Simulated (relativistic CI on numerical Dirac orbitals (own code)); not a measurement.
Radial Dirac CI calculation of Rn⁷⁹⁺.

Command:

```sh
python run_levels.py task.json out
```

Input:

```
atom Rn  Z=86  charge=79  electrons=7
nucleus A=222  rms_radius_fm=5.6915
hamiltonian dirac-coulomb  breit=on  qed=on  c_scale=1
orbitals kli  potential=per-configuration
slater_scale 1
correlation none
mixing on
grid step=0.03 r_max=2
scf mixing=0.4 start=green max_iterations=150 tolerance=2e-08 node_fill=0.05
configurations
  [He] 2s2 2p3
  [He] 2s 2p4
  [He] 2p5
end
```

Output:

```
SCF 1: [He] 2s2 2p3
 iter      energy (Ha)   residual   last orbital (Ha)
    1    -12975.114466   3.12e+00   -935.21224
    2    -12979.802544   1.86e+00   -899.20128
    3    -12982.407953   2.21e-02   -847.03695
    4    -12982.407691   1.21e-03   -847.24659
    5    -12982.407700   3.80e-05   -847.21078
    6    -12982.407702   1.30e-06   -847.21073
    7    -12982.407702   3.65e-08   -847.21072
    8    -12982.407702   1.88e-10   -847.21072
SCF 2: [He] 2s 2p4
 iter      energy (Ha)   residual   last orbital (Ha)
    1    -12885.714640   3.18e+00   -935.21224
    2    -12890.784911   1.90e+00   -898.43007
    3    -12893.590254   2.18e-02   -845.29267
    4    -12893.590281   1.73e-03   -845.47669
    5    -12893.590319   1.80e-05   -845.43043
    6    -12893.590320   1.45e-06   -845.43067
    7    -12893.590320   3.66e-08   -845.43065
    8    -12893.590320   4.90e-10   -845.43065
SCF 3: [He] 2p5
 iter      energy (Ha)   residual   last orbital (Ha)
    1    -12793.617150   3.25e+00   -935.21224
    2    -12799.142953   1.94e+00   -897.66217
    3    -12802.176567   2.42e-02   -843.49345
    4    -12802.177422   2.36e-03   -843.72063
    5    -12802.177442   1.68e-05   -843.66190
    6    -12802.177442   2.22e-06   -843.66240
    7    -12802.177442   1.22e-08   -843.66234
orbital energies (Ha): 1s -3966.0220  2s -970.8613  2p1/2 -955.6389  2p3/2 -847.2107
configuration averages (Ha): Dirac-Coulomb, Breit, QED
  2s2 2p3                     -12982.407702   16.144006   18.662524
  2s 2p4                      -12893.590320   16.389360   17.562784
  2p5                         -12802.177442   16.836894   16.463471
levels: no., configuration, term, J, E (cm-1), weight
   1 2s2 2p3                2P*  3/2              0.0  0.49
   2 2s2 2p3                4S*  3/2       22862715.4  0.56
   3 2s2 2p3                2D*  5/2       23044192.6  1.00
   4 2s2 2p3                2P*  1/2       23598719.6  1.00
   5 2s 2p4                 4P   5/2       26459215.5  0.69
   6 2s 2p4                 2S   1/2       27534224.0  0.66
   7 2s 2p4                 2P   3/2       27548315.7  0.53
   8 2s2 2p3                2P*  3/2       46539533.7  0.50
   9 2s 2p4                 4P   3/2       49619059.0  0.86
  10 2s 2p4                 2D   5/2       49974885.6  0.69
  11 2s 2p4                 2P   1/2       50685269.2  0.65
  12 2s 2p4                 2D   3/2       50730613.2  0.56
  13 2p5                    2P*  3/2       54708720.6  0.99
  14 2s 2p4                 4P   1/2       73763946.4  0.41
lowest total energy -13053.155847 Ha
end: converged
```

Against the reference input this run has: grid step 0.03. The reference run ends at -13053.156016 Ha with Breit and QED terms.
